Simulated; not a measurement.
Relaxation of BeH2 (multiplicity 1; pre-relaxed with r2SCANh/def2-TZVP). Method: CCSD(T)/def2-TZVP, restricted, no frozen orbitals.

Input:
```yaml
crystal:
  periodic: [false, false, false]
  atoms:
    - { symbol: Be, position_ang: [-0.000163, 0.00021, 0.000204] }
    - { symbol: H, position_ang: [0.540695, -0.735772, 0.975361] }
    - { symbol: H, position_ang: [-0.540533, 0.735563, -0.975665] }
basis:
  gaussian: { orbitals: def2-TZVP }
correlation:
  method: ccsd_t
scf:
  omitted_lower_state_checks: [cluster_reference, increment]
magnetization:
  spin_polarized: false
relax:
  f_tol: 0.004
  max_steps: 150
  escape_saddle: false
```

Output:

```
[...]
these checks for a lower state are left out or cut short: cluster_reference, increment
integrals: 0.00 GiB planned
278 factors; integrals over basis functions are off by at most 3.9e-4 eV
mean field: 0.04 GiB planned
mean field evaluation 1: about -428.6684 eV, gradient 8.1e0 eV
mean field evaluation 2: about -428.6697 eV, gradient 8.1e0 eV
mean field evaluation 4: about -429.1078 eV, gradient 1.5e-1 eV
mean field evaluation 8: about -429.1079 eV, gradient 6.0e-6 eV
mean field -429.10794131 eV, -15.7694259832 hartree, gradient 6.0e-6 eV, S^2 0.000000; 0 other end points of the search recorded, 0 dependent functions left out
reference -429.10794131 eV, -15.7694259832 hartree; 3, 3 occupied and 28, 28 virtual orbitals, 278 factors
densities: 0.06 GiB planned
second order -2.16538272 eV of doubles, -0.00000000 eV of singles
coupled cluster: 0.06 GiB planned
cycle   1  -2.55481475 eV  change   -3.9e-1 eV  update   4.1e-2  0.00 s
cycle   2  -2.68839391 eV  change   -1.3e-1 eV  update   1.3e-2  0.00 s
cycle   3  -2.68690594 eV  change    1.5e-3 eV  update   2.6e-3  0.00 s
cycle   4  -2.68760488 eV  change   -7.0e-4 eV  update   7.3e-4  0.00 s
cycle   5  -2.68763982 eV  change   -3.5e-5 eV  update   2.1e-4  0.00 s
cycle   6  -2.68757528 eV  change    6.5e-5 eV  update   5.1e-5  0.00 s
cycle   7  -2.68759499 eV  change   -2.0e-5 eV  update   1.1e-5  0.00 s
cycle   8  -2.68759423 eV  change    7.6e-7 eV  update   2.2e-6  0.00 s
perturbative tasks: 0 of 20
perturbative correction -0.01465723 eV, -0.0005386434 hartree
the calculation of the forces begins
relax step   1: F+E_penalty+E_count = -431.81019277 eV  Δ(F+E_penalty+E_count) = +0.000e0 eV  max|allowed force component| = 3.053e-2 eV/Å  Δτ_max = 0.0000 Å  (27 SCF iters, accepted)
these checks for a lower state are left out or cut short: starts, cluster_reference, orbital_swaps, neighbouring_geometries, increment
integrals: 0.00 GiB planned
278 factors; integrals over basis functions are off by at most 3.9e-4 eV
mean field: 0.04 GiB planned
mean field evaluation 16: about -429.1079 eV, gradient 3.4e-7 eV
mean field -429.10794808 eV, -15.7694262321 hartree, gradient 3.5e-7 eV, S^2 0.000000; 0 other end points of the search recorded, 0 dependent functions left out
reference -429.10794808 eV, -15.7694262321 hartree; 3, 3 occupied and 28, 28 virtual orbitals, 278 factors
densities: 0.06 GiB planned
second order -2.16563089 eV of doubles, -0.00000000 eV of singles
coupled cluster: 0.06 GiB planned
cycle   1  -2.55507035 eV  change   -3.9e-1 eV  update   4.1e-2  0.00 s
cycle   2  -2.68853403 eV  change   -1.3e-1 eV  update   1.3e-2  0.00 s
cycle   3  -2.68703453 eV  change    1.5e-3 eV  update   2.6e-3  0.00 s
cycle   4  -2.68772970 eV  change   -7.0e-4 eV  update   7.3e-4  0.00 s
cycle   5  -2.68776478 eV  change   -3.5e-5 eV  update   2.1e-4  0.00 s
cycle   6  -2.68770079 eV  change    6.4e-5 eV  update   5.0e-5  0.00 s
cycle   7  -2.68772032 eV  change   -2.0e-5 eV  update   1.1e-5  0.00 s
cycle   8  -2.68771968 eV  change    6.4e-7 eV  update   2.2e-6  0.00 s
perturbative tasks: 0 of 20
perturbative correction -0.01463138 eV, -0.0005376934 hartree
the calculation of the forces begins
relax step   2: F+E_penalty+E_count = -431.81029914 eV  Δ(F+E_penalty+E_count) = -1.064e-4 eV  max|allowed force component| = 7.802e-3 eV/Å  Δτ_max = 0.0020 Å  (24 SCF iters, accepted)
these checks for a lower state are left out or cut short: starts, cluster_reference, orbital_swaps, neighbouring_geometries, increment
integrals: 0.00 GiB planned
278 factors; integrals over basis functions are off by at most 3.9e-4 eV
mean field: 0.04 GiB planned
mean field -429.10792013 eV, -15.7694252052 hartree, gradient 7.5e-6 eV, S^2 0.000000; 0 other end points of the search recorded, 0 dependent functions left out
reference -429.10792013 eV, -15.7694252052 hartree; 3, 3 occupied and 28, 28 virtual orbitals, 278 factors
densities: 0.06 GiB planned
second order -2.16571595 eV of doubles, -0.00000000 eV of singles
coupled cluster: 0.06 GiB planned
cycle   1  -2.55515809 eV  change   -3.9e-1 eV  update   4.1e-2  0.00 s
cycle   2  -2.68858277 eV  change   -1.3e-1 eV  update   1.3e-2  0.00 s
cycle   3  -2.68707954 eV  change    1.5e-3 eV  update   2.6e-3  0.00 s
cycle   4  -2.68777373 eV  change   -6.9e-4 eV  update   7.2e-4  0.00 s
cycle   5  -2.68780873 eV  change   -3.5e-5 eV  update   2.1e-4  0.00 s
cycle   6  -2.68774476 eV  change    6.4e-5 eV  update   5.0e-5  0.00 s
cycle   7  -2.68776434 eV  change   -2.0e-5 eV  update   1.1e-5  0.00 s
cycle   8  -2.68776369 eV  change    6.5e-7 eV  update   2.2e-6  0.00 s
perturbative tasks: 0 of 20
perturbative correction -0.01462267 eV, -0.0005373734 hartree
the calculation of the forces begins
relax step   3: F+E_penalty+E_count = -431.81030650 eV  Δ(F+E_penalty+E_count) = -7.359e-6 eV  max|allowed force component| = 5.310e-5 eV/Å  Δτ_max = 0.0007 Å  (19 SCF iters, accepted)
these checks for a lower state are left out or cut short: cluster_reference, increment
integrals: 0.00 GiB planned
278 factors; integrals over basis functions are off by at most 3.9e-4 eV
mean field: 0.04 GiB planned
mean field evaluation 32: about -429.0742 eV, gradient 2.2e0 eV
mean field -429.10792013 eV, -15.7694252052 hartree, gradient 7.5e-6 eV, S^2 0.000000; 1 other end points of the search recorded, 0 dependent functions left out
reference -429.10792013 eV, -15.7694252052 hartree; 3, 3 occupied and 28, 28 virtual orbitals, 278 factors
densities: 0.06 GiB planned
second order -2.16571595 eV of doubles, -0.00000000 eV of singles
coupled cluster: 0.06 GiB planned
cycle   1  -2.55515809 eV  change   -3.9e-1 eV  update   4.1e-2  0.00 s
cycle   2  -2.68858277 eV  change   -1.3e-1 eV  update   1.3e-2  0.00 s
cycle   3  -2.68707954 eV  change    1.5e-3 eV  update   2.6e-3  0.00 s
cycle   4  -2.68777373 eV  change   -6.9e-4 eV  update   7.2e-4  0.00 s
cycle   5  -2.68780873 eV  change   -3.5e-5 eV  update   2.1e-4  0.00 s
cycle   6  -2.68774476 eV  change    6.4e-5 eV  update   5.0e-5  0.00 s
cycle   7  -2.68776434 eV  change   -2.0e-5 eV  update   1.1e-5  0.00 s
cycle   8  -2.68776369 eV  change    6.5e-7 eV  update   2.2e-6  0.00 s
perturbative tasks: 0 of 20
perturbative correction -0.01462267 eV, -0.0005373734 hartree
the calculation of the forces begins
Total energy: -431.81030650 eV, -15.8687360724 hartree
Atom 0 at    -0.000009     0.000011    -0.000020 Å, force     0.000034    -0.000044    -0.000053 eV/Å
Atom 1 at     0.539511    -0.734166     0.973475 Å, force    -0.000007     0.000009     0.000045 eV/Å
Atom 2 at    -0.539503     0.734156    -0.973555 Å, force    -0.000027     0.000036     0.000009 eV/Å
Dipole moment:    -0.000010     0.000012     0.000015 e Å
Checks for a lower state left out: cluster_reference, increment
```

Vibrations at the relaxed geometry, end of the output:

```
cycle   2  -2.68867355 eV  change   -1.3e-1 eV  update   1.3e-2  0.00 s
cycle   3  -2.68716384 eV  change    1.5e-3 eV  update   2.6e-3  0.00 s
cycle   4  -2.68785553 eV  change   -6.9e-4 eV  update   7.2e-4  0.00 s
cycle   5  -2.68789055 eV  change   -3.5e-5 eV  update   2.1e-4  0.00 s
cycle   6  -2.68782697 eV  change    6.4e-5 eV  update   5.0e-5  0.00 s
cycle   7  -2.68784640 eV  change   -1.9e-5 eV  update   1.1e-5  0.00 s
cycle   8  -2.68784583 eV  change    5.7e-7 eV  update   2.2e-6  0.00 s
perturbative tasks: 0 of 20
perturbative correction -0.01460704 eV, -0.0005367988 hartree
the calculation of the forces begins
Total energy: -431.81030653 eV, -15.8687360734 hartree
Atom 0 at    -0.000009     0.000012    -0.000020 Å, force     0.000035    -0.000045    -0.000053 eV/Å
Atom 1 at     0.539511    -0.734166     0.973475 Å, force    -0.000007     0.000009     0.000044 eV/Å
Atom 2 at    -0.539503     0.734156    -0.973555 Å, force    -0.000027     0.000036     0.000008 eV/Å
Dipole moment:    -0.000010     0.000012     0.000015 e Å
Vibrations: 662.98 662.98 2024.75 2240.92 cm⁻¹, zero-point energy 0.346636 eV
Checks for a lower state left out: cluster_reference, increment
```

Outcome: the intended bonds are there, in a shape that is linear; minimum. No other multiplicity that converged ends lower. Bonds are judged by distance (1.2 times the sum of covalent radii, 1.32 for bridging hydrogen, 1.5 where pieces are held stiffly; atoms across a flat four-ring of two O, N, S or halogen bridges, and doubly bridged s-block atoms, are not joined).
